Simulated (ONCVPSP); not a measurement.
Reading a pseudo-wave (Rn (Z = 86))

Columns: radius, all-electron u(r) and pseudo u(r) of the 5p shell (level -137.28 eV) of radon in the configuration [Kr] 4d10 4f14 5s2 5p6 5d10 6s2 6p5; LDA (Perdew-Wang 92), scalar-relativistic, ONCV scheme, ONCVPSP 4.0.1.

```json
{"r (bohr)": "0.068", "all-electron": "0.0432", "pseudo": "0.0046"}
{"r (bohr)": "0.135", "all-electron": "0.4622", "pseudo": "0.0228"}
{"r (bohr)": "0.202", "all-electron": "-0.1568", "pseudo": "0.0667"}
{"r (bohr)": "0.270", "all-electron": "-0.6648", "pseudo": "0.1507"}
{"r (bohr)": "0.338", "all-electron": "-0.6618", "pseudo": "0.2821"}
{"r (bohr)": "0.405", "all-electron": "-0.3137", "pseudo": "0.4542"}
{"r (bohr)": "0.473", "all-electron": "0.1593", "pseudo": "0.6563"}
{"r (bohr)": "0.540", "all-electron": "0.5931", "pseudo": "0.8583"}
{"r (bohr)": "0.608", "all-electron": "0.9311", "pseudo": "1.0397"}
{"r (bohr)": "0.675", "all-electron": "1.1464", "pseudo": "1.1737"}
{"r (bohr)": "0.742", "all-electron": "1.2563", "pseudo": "1.2513"}
{"r (bohr)": "0.810", "all-electron": "1.2820", "pseudo": "1.2706"}
{"r (bohr)": "0.878", "all-electron": "1.2459", "pseudo": "1.2378"}
{"r (bohr)": "0.945", "all-electron": "1.1704", "pseudo": "1.1667"}
{"r (bohr)": "1.013", "all-electron": "1.0706", "pseudo": "1.0694"}
{"r (bohr)": "1.080", "all-electron": "0.9617", "pseudo": "0.9613"}
{"r (bohr)": "1.148", "all-electron": "0.8493", "pseudo": "0.8490"}
{"r (bohr)": "1.215", "all-electron": "0.7424", "pseudo": "0.7421"}
{"r (bohr)": "1.283", "all-electron": "0.6411", "pseudo": "0.6409"}
{"r (bohr)": "1.350", "all-electron": "0.5504", "pseudo": "0.5502"}
{"r (bohr)": "1.418", "all-electron": "0.4683", "pseudo": "0.4681"}
{"r (bohr)": "1.485", "all-electron": "0.3970", "pseudo": "0.3969"}
{"r (bohr)": "1.553", "all-electron": "0.3342", "pseudo": "0.3341"}
{"r (bohr)": "1.620", "all-electron": "0.2810", "pseudo": "0.2809"}
{"r (bohr)": "1.688", "all-electron": "0.2347", "pseudo": "0.2346"}
{"r (bohr)": "1.755", "all-electron": "0.1960", "pseudo": "0.1959"}
```

Problem. How many radial nodes do the two functions have?

Solution. The all-electron 5p function has n − l − 1 = 3 (the table is too coarse to show those close to the nucleus); the pseudo-wave has 0, since the states of the same l below it are removed with the core.

Problem. At about which radius was the pseudo-wave matched?

Solution. 1.15 bohr. The columns agree to 0.0005 from 1.08 bohr on; several derivatives are matched, so the curves merge somewhat inside the radius.

Problem. Where does each function peak?

Solution. Outermost all-electron maximum near 0.81 bohr, pseudo maximum near 0.81 bohr (to the table’s step).

Problem. Is the pseudo-wave norm-conserving?

Solution. Yes: the ONCV scheme keeps the norm inside the radius equal to the all-electron one, which fixes the energy derivative of the logarithmic derivative at the level.

Timing: the ONCVPSP run behind this took 3.3 s (wall time) on one thread (processor not recorded).
